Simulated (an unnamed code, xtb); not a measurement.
One start, two levels: Ge(CH3)(OH)3, start shape: tetrahedral.

```xyz
11

Ge    -0.1149    -0.3443    -0.1901
C      0.5082     0.9765     1.2002
H      0.6749     0.4589     2.1449
H      1.4385     1.4395     0.8711
H     -0.2514     1.7461     1.3372
O     -0.4072     0.5651    -1.8482
H     -0.2292     1.5184    -1.8297
O     -1.7480    -1.1567     0.3885
H     -2.3465    -1.4274    -0.3253
O      1.2192    -1.6950    -0.4299
H      1.2564    -2.0811    -1.3190
```
Charge 0, spin multiplicity 1.

With GFN2-xTB (xtb 6.7.1) the first stationary point (first-order saddle, 206i cm⁻¹; Cs, tetrahedral, probably held by the symmetry of the start) lies 14.1 kcal/mol below the start; after following the imaginary mode down by a further 1.96 kcal/mol, the intended bonds are there, in a shape that is tetrahedral; point group C3.

Q: What does PBE0/def2-TZVP, restricted as run in the unnamed code give from the same start?

A: The same connectivity: the first stationary point (saddle of order 2, 203i, 91i cm⁻¹; Cs, tetrahedral, probably held by the symmetry of the start) lies 19.6 kcal/mol below the start; after following the imaginary mode down by a further 1.62 kcal/mol, the intended bonds are there, in a shape that is tetrahedral; point group C3.
Distances (Å): Ge1–C2 1.922, Ge1–O6 1.774, Ge1–O8 1.774, Ge1–O10 1.774, C2–H3 1.090, C2–H4 1.090, C2–H5 1.090, O6–H7 0.961, O8–H9 0.961, O10–H11 0.961; angles (°): C2–Ge1–O6 111.5, C2–Ge1–O8 111.5, C2–Ge1–O10 111.5, O6–Ge1–O8 107.4, O6–Ge1–O10 107.4, O8–Ge1–O10 107.4, Ge1–C2–H3 109.6, Ge1–C2–H4 109.6, Ge1–C2–H5 109.6, H3–C2–H4 109.3, H3–C2–H5 109.3, H4–C2–H5 109.3, Ge1–O6–H7 111.0, Ge1–O8–H9 111.0 (the first ones only).  Bonds are judged by distance (1.2 times the sum of covalent radii, 1.32 for bridging hydrogen, 1.5 where pieces are held stiffly; atoms across a flat four-ring of two O, N, S or halogen bridges, and doubly bridged s-block atoms, are not joined).
